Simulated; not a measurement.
Geometry (Å), basis def2-TZVPD:
```xyz
11

C     -1.97981     0.31345     0.08106
C     -0.59521     0.33551     0.22446
C      0.41656    -0.47129    -0.27201
C      1.87147    -0.19568    -0.05193
H     -2.60394     1.02062     0.61400
H     -2.48447    -0.44773    -0.50777
H     -0.22722     1.15471     0.85683
H      0.16333    -1.30682    -0.92436
H      1.99224     0.62844     0.66328
H      2.44083     0.10710    -0.95719
H      2.44123    -1.04828     0.36574
```

Output of a run of the program:

```
Functional definition: LC-wPBE
integrals: 0.11 GiB planned
1053 factors; their error is unknown
integrals: 0.15 GiB planned
554 factors; integrals over basis functions are off by at most 1.2e-5 eV
mean field: 1.24 GiB planned
mean field evaluation 1: about -4256.8555 eV, gradient 3.1e1 eV
mean field evaluation 2: about -4258.2818 eV, gradient 2.1e1 eV
mean field evaluation 4: about -4259.3532 eV, gradient 1.5e0 eV
mean field evaluation 8: about -4259.3641 eV, gradient 9.9e-2 eV
mean field evaluation 16: about -4259.3179 eV, gradient 5.9e-4 eV
mean field -4259.31789090 eV, -156.5270454213 hartree, gradient 3.9e-5 eV, S^2 0.000000; 0 other end points of the search recorded, 0 dependent functions left out
the calculation of the forces begins
reference -4259.31789091 eV, -156.5270454216 hartree; 16, 16 occupied and 195, 195 virtual orbitals, 1053 factors
Total energy: -4259.31789091 eV, -156.5270454216 hartree
Atom 0 at    -1.979814     0.313454     0.081061 Å, force     0.249919    -0.045385     0.015259 eV/Å
Atom 1 at    -0.595208     0.335508     0.224459 Å, force     0.073522    -0.186392    -0.123322 eV/Å
Atom 2 at     0.416557    -0.471293    -0.272010 Å, force    -0.238960     0.177082     0.048330 eV/Å
Atom 3 at     1.871465    -0.195676    -0.051932 Å, force     0.204749     0.027558     0.005110 eV/Å
Atom 4 at    -2.603939     1.020624     0.614002 Å, force     0.004763     0.054729     0.026282 eV/Å
Atom 5 at    -2.484475    -0.447729    -0.507774 Å, force     0.011971    -0.024182    -0.016530 eV/Å
Atom 6 at    -0.227222     1.154715     0.856832 Å, force    -0.012499    -0.013755    -0.011075 eV/Å
Atom 7 at     0.163327    -1.306825    -0.924355 Å, force    -0.015783     0.004807     0.004376 eV/Å
Atom 8 at     1.992243     0.628435     0.663281 Å, force    -0.011917    -0.038049    -0.025673 eV/Å
Atom 9 at     2.440828     0.107103    -0.957193 Å, force    -0.150714    -0.037062     0.100430 eV/Å
Atom 10 at     2.441231    -1.048281     0.365741 Å, force    -0.115050     0.080648    -0.023187 eV/Å
Dipole moment:     0.660241     0.001482     0.042261 e Å
```

Q: Write an input that produces this run.

A: Several could match; the one computed here: 
Input:
```yaml
crystal:
  periodic: [false, false, false]
  atoms:
    - {symbol: C, position_ang: [-1.97981384, 0.31345445, 0.08106135]}
    - {symbol: C, position_ang: [-0.59520771, 0.33550821, 0.22445860]}
    - {symbol: C, position_ang: [0.41655720, -0.47129340, -0.27200996]}
    - {symbol: C, position_ang: [1.87146543, -0.19567638, -0.05193242]}
    - {symbol: H, position_ang: [-2.60393903, 1.02062362, 0.61400246]}
    - {symbol: H, position_ang: [-2.48447479, -0.44772868, -0.50777386]}
    - {symbol: H, position_ang: [-0.22722236, 1.15471460, 0.85683163]}
    - {symbol: H, position_ang: [0.16332696, -1.30682459, -0.92435528]}
    - {symbol: H, position_ang: [1.99224342, 0.62843535, 0.66328125]}
    - {symbol: H, position_ang: [2.44082811, 0.10710347, -0.95719285]}
    - {symbol: H, position_ang: [2.44123108, -1.04828114, 0.36574115]}
basis:
  gaussian:
    orbitals: def2-TZVPD
hamiltonian:
  xc: {name: LC-wPBE}
total_charge: -1
output: {forces: true}
```
